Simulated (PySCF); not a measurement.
**$^{19}$F chemical shifts**

Computed data (PySCF 2.14.0 with density-fitted response routines): structure optimised with GFN2-xTB, NMR shieldings at PBE0/pcSseg-1/GIAO. Non-relativistic Hamiltonian, no solvent, averaged over atoms made equivalent by symmetry, fast rotation or ring inversion, a single conformation.

Shieldings were converted by a linear fit to measured shifts: $^{19}$F: δ = 146.13 − 0.903σ +14.6 on sp3 carbon (rms 6.0 ppm, 223 shifts, 7.0 ppm with the 5 outliers that the fit left out vs CFCl3, solution or neat liquid). Occasional misses reach two or three times the rms, and more in compound classes unlike the fitted ones.

Question: Give the $^{19}$F shifts of `[O-][n+]1ccc(C(F)F)cc1`, `O=C(Cl)/C=C(/Cl)C(F)(F)F`, `CC1=C[C@H](F)CO1`.

Answer: 
| compound | environment | δ (ppm) |
| --- | --- | --- |
| [O-][n+]1ccc(C(F)F)cc1 | fluorine of a CF2 group (×2) | -100.3 |
| O=C(Cl)/C=C(/Cl)C(F)(F)F | fluorine of a CF3 group (×3) | -60.6 |
| CC1=C[C@H](F)CO1 | fluorine on an sp3 carbon | -148.0 |

Question: Order these by $^{19}$F shift, lowest first.
A. [O-][n+]1ccc(C(F)F)cc1
B. Fc1ccc2c(c1Cl)OCC2
C. Cc1cpcc(F)p1
D. C[C@@H]1C[C@@H]1C(=O)F
E. Cc1ccpc(F)p1
F. CC/C=C\C(=O)F

Answer: B (-118.5 ppm, aryl fluorine), A (-100.3 ppm, fluorine of a CF2 group), C (-57.6 ppm, aryl fluorine), E (-47.4 ppm, aryl fluorine), F (41.3 ppm, fluorine bonded to C), D (56.7 ppm, fluorine bonded to C).

Cost: 9 timed runs behind this (PBE0/pcSseg-1 NMR shielding; inputs of 11 to 17 atoms) needed 14 to 63 s of wall time each (median 37 s), on one thread of various Arm Neoverse processors (where recorded). Some hosts were shared with other jobs, which can slow a run.
